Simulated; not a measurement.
A set of 12 reactions (ligand exchange), with CCSD(T)/CBS values in kJ/mol:

| reaction | ΔE |
| --- | --- |
| `C#[C][InH][Cl]` + CH₃OH → `C[O][InH][Cl]` + `C#C` | -6.3 |
| `C#C[SiH2]O` + `[SiH3]S` → `C#C[SiH2]S[SiH3]` + H₂O | 22.7 |
| `NBO[SiH3]` + `[OH][Cd][F]` → `[F][Cd][O][SiH3]` + `NBO` | -14.7 |
| `[SiH3]Cl` + `C=C[SiH](C)O` → `C=C[SiH](C)O[SiH3]` + HCl | -16.1 |
| `[Cl][SnH]([Cl])[Br]` + HCl → `[Cl][SnH]([Cl])[Cl]` + HBr | 16.3 |
| `COB(Cl)Cl` + CH₃SH → `CSB(Cl)Cl` + CH₃OH | 55.1 |
| `CN[Si](N)(F)F` + CH₃NH₂ → `CN[Si](F)(F)NC` + NH₃ | -3.1 |
| `C[SiH](F)P` + `[OH][SbH2]` → `P[O][SbH2]` + `C[SiH2]F` | 30.7 |
| `[OH][AlH][SiH2]P` + `CCO` → `CCO[SiH2]P` + `[OH][AlH2]` | -80.7 |
| `O[SiH2][CH2][GeH2][OH]` + CH₃NH₂ → `C[NH][GeH2][OH]` + `C[SiH2]O` | 0.1 |
| `B[SiH](F)[SeH]` + NH₃ → `B[SiH](N)F` + H₂Se | 17.5 |
| `OC(O)(F)[SiH3]` + `C=CS` → `C=CS[SiH3]` + `OC(O)F` | -88.9 |

Isolated molecules relaxed with PBE0-D4/def2-TZVP; ΔE leaves out vibrations. CCSD(T)/CBS adds triple-zeta CCSD(T) − MP2 to the extrapolated MP2 energy (def2 sets, frozen cores). This one scheme is used for every species. Functionals use def2-TZVPP. B3LYP here is the variant with VWN-RPA as its local correlation; programs differ in this. def2 core potentials past Kr. For Br, Cd, Ge, In, Sb, Se, Sn outer-core shells are correlated without core-valence functions, which leaves a few kJ/mol of doubt a bond. Scalar relativity is left out up to krypton. Each species was taken in one conformer, which may not be the lowest. Close contacts that the SMILES don't draw, and that count in the energies: Se···B 2.25 Å in `B[SiH](F)[SeH]`.

Question: Give the mean, mean absolute and largest difference (level minus CCSD(T)/CBS, kJ/mol) for: PBE-D4, B3LYP-D4, ωB97X-V, B2PLYP, PBE, r2SCAN, HF/def2-TZVPP, SCS-MP2/def2-TZVPP, CCSD/def2-TZVPP, HF/def2-QZVPP, MP2/def2-QZVPP, HF/CBS(def2), MP2/CBS(def2), CCSD/CBS(def2). (Estimate.)

Answer: Computed: 
```json
{"level": "PBE-D4", "mean": "5.6", "mean absolute": "9.4", "largest": "32.7"}
{"level": "B3LYP-D4", "mean": "-0.5", "mean absolute": "3.0", "largest": "5.0"}
{"level": "ωB97X-V", "mean": "0.0", "mean absolute": "3.5", "largest": "-7.6"}
{"level": "B2PLYP", "mean": "-0.1", "mean absolute": "4.4", "largest": "13.4"}
{"level": "PBE", "mean": "7.0", "mean absolute": "9.0", "largest": "29.3"}
{"level": "r2SCAN", "mean": "3.1", "mean absolute": "4.5", "largest": "15.6"}
{"level": "HF/def2-TZVPP", "mean": "-6.1", "mean absolute": "18.8", "largest": "-66.8"}
{"level": "SCS-MP2/def2-TZVPP", "mean": "-2.4", "mean absolute": "5.7", "largest": "-11.5"}
{"level": "CCSD/def2-TZVPP", "mean": "-0.3", "mean absolute": "5.1", "largest": "-12.9"}
{"level": "HF/def2-QZVPP", "mean": "-6.7", "mean absolute": "19.6", "largest": "-68.5"}
{"level": "MP2/def2-QZVPP", "mean": "-1.3", "mean absolute": "3.7", "largest": "-9.7"}
{"level": "HF/CBS(def2)", "mean": "-6.8", "mean absolute": "19.7", "largest": "-68.7"}
{"level": "MP2/CBS(def2)", "mean": "-1.3", "mean absolute": "3.9", "largest": "10.4"}
{"level": "CCSD/CBS(def2)", "mean": "-0.7", "mean absolute": "2.7", "largest": "-11.4"}
```

The largest T1 diagnostic in the set is 0.017, for `[OH][Cd][F]` (customary mark 0.02).

CCSD(T)/CBS is a level of theory with its own doubt, and the functionals carry their triple-zeta basis error, so these figures describe this set and don't rank the functionals.

Wall times of runs on species here (2 to 16 atoms): PBE-D4/def2-TZVPP single point (44 runs), 0.25 to 7 s each on 2 to 4 threads, plus one NVIDIA H100 GPU for 3 of the runs; B3LYP-D4/def2-TZVPP single point (44 runs), 0.25 to 9.5 s each on 2 to 4 threads, plus one NVIDIA H100 GPU for 3 of the runs; wB97X-V/def2-TZVPP single point (44 runs), 0.5 to 22 s each on 2 to 4 threads, plus one NVIDIA H100 GPU for 3 of the runs; MP2/def2-QZVPP single point (29 runs), 4.6 to 46 s each on 2 to 4 threads, plus one NVIDIA H100 GPU for 3 of the runs; PBE0-D4/def2-TZVP relaxation (44 runs), 0.65 s to 2.6 min each on 2 to 4 threads, plus one NVIDIA H100 GPU for 4 of the runs; PBE0-D4/def2-TZVP vibrational analysis (36 runs), 0.8 s to 7.6 min each on 2 to 4 threads, plus one NVIDIA H100 GPU for 2 of the runs. They ran on various AMD EPYC, Arm Neoverse and Intel Xeon processors (where recorded). Some hosts and some GPUs were shared, and the program was a development build.
